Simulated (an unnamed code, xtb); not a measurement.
One start relaxed at several levels (xtb for GFN2-xTB, else the unnamed code in def2-TZVP with def2 ECPs; the unnamed code runs restricted): Hf(OH)4 (intended: SMILES [OH][Hf]([OH])([OH])[OH]), every atom displaced at random, sigma 0.40 A.

```xyz
9

Hf     0.2088    -0.3628     0.5348
O      0.1123     0.5947    -2.1855
H     -1.3646     1.0268    -1.6132
O     -0.0631     1.1295     0.8672
H      0.3605     2.0513     0.7768
O     -1.2860    -0.1509     0.3173
H     -1.6553    -1.3618    -0.0553
O      1.2500    -1.4042     0.3300
H      2.4373    -1.5224     1.0281
```
Charge 0, spin multiplicity 1.

Bonds are judged by distance (1.2 times the sum of covalent radii, 1.32 for bridging hydrogen, 1.5 where pieces are held stiffly; atoms across a flat four-ring of two O, N, S or halogen bridges, and doubly bridged s-block atoms, are not joined).

| level | first stationary point | lowering from it (kcal/mol) | final structure | point group | Hf–O bonds (Å) | O–H bonds (Å) | lowest mode (cm⁻¹) | rough cost (core-s, shared machine) |
|---|---|---|---|---|---|---|---|---|
| GFN2-xTB | minimum | 0.0 | intact Hf(OH)4 (bonds: 4 Hf–O, 4 H–O) | S4 | 1.873 | 0.965 | 72 | - |
| PBE | minimum | 0.0 | intact Hf(OH)4 (bonds: 4 Hf–O, 4 H–O) | S4 | 1.956 | 0.963 | 97 | 300 |
| PBE0 | minimum | 0.0 | intact Hf(OH)4 (bonds: 4 Hf–O, 4 H–O) | S4 | 1.936 | 0.951 | 92 | 400 |

The Hf–O–H angles are more bent with GFN2-xTB than with PBE or PBE0, which brings its four hydrogens inside the distance cutoff to Hf; these contacts are not Hf–H bonds and are not listed. Spin–orbit coupling is left out, which matters for heavy atoms.
